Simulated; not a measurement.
The gradient vanishes at this geometry of F2H4OSi2.

```xyz
9

F     -1.3089    -1.6637    -0.3989
F     -1.4661     0.6603    -1.4357
Si     1.4938     0.0379    -0.1476
O     -1.4390     0.4499     1.2252
Si    -0.8376    -0.1367    -0.1828
H      2.0348    -0.7665     0.9891
H      1.8832     1.4706     0.0165
H      2.0386    -0.4857    -1.4365
H     -2.3988     0.4340     1.3706
```
Charge 0, spin multiplicity 1.

Task: Is this stationary point a minimum or a saddle point for PBE/def2-TZVP, restricted? Give the evidence from the Hessian.

Result: Minimum. Modes (cm⁻¹): 80, 126, 140, 180, 282, 301, 314, 466, 504, 506, 734, 810, 870, 876, 901, 907, 937, 2169, 2185, 2186, 3744. Another start of this set ends 0.92 eV lower at this level (F[SiH](F)O[SiH3]; C1).
